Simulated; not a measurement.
Reaction (cleavage of the Si–Ge bond): `C[SiH2][GeH2][F]` + `OB(O)[TeH]` → `C[SiH2][Te]B(O)O` + `[F][GeH3]`

Computed with an electronic-structure code on PBE0-D4/def2-TZVP structures; ΔE is electronic, products minus reactants. CCSD(T)/CBS adds triple-zeta CCSD(T) − MP2 to the extrapolated MP2 energy (def2 sets, frozen cores). DFT in def2-TZVPP. def2 core potentials past Kr. For Ge, Te outer-core shells are correlated without core-valence functions, which leaves a few kJ/mol of doubt a bond. Scalar relativity is left out up to krypton. One conformer a species, not always the lowest.

CCSD(T)/CBS gives -58.6 kJ/mol.

**Question.** Another level gave -52.2 kJ/mol. Which?
A. PBE/def2-TZVPP
B. HF/def2-TZVPP
C. PBE0-D4/def2-TZVPP
D. MP2/def2-TZVPP

**Answer.** C. PBE0-D4 -52.2, HF/def2-TZVPP -60.1, PBE -43.0, MP2/def2-TZVPP -68.2 kJ/mol.

Largest T1 diagnostic among the species: 0.012.

The D4 term adds −5.5 kJ/mol with B3LYP and −3.0 kJ/mol with PBE0; it sums over pairs of atoms, weighted by their polarisabilities, and B3LYP, whose exchange is more repulsive, gets the larger term. From PBE to PBE0 (25 % exact exchange), in def2-TZVPP and without D4, ΔE moves by −6.3 kJ/mol.

B3LYP here is the variant with VWN-RPA as its local correlation; programs differ in this.

CCSD(T)/CBS has its own doubt, a few kJ/mol and more with outer-core shells, so smaller differences from it don't rank the levels.

Wall-clock times of runs on species here (5 to 13 atoms): PBE0-D4/def2-TZVPP single point (4 runs), 1.6 to 2.8 s each on 2 to 4 threads, plus one NVIDIA H100 GPU for one of the runs; PBE0-D4/def2-TZVP vibrational analysis (3 runs), 36 s to 2.4 min each on 2 to 4 threads. They ran on AMD EPYC 7R13 or Arm Neoverse V2 (where recorded). Some hosts and some GPUs were shared, so the times are rough. The program was a development build.
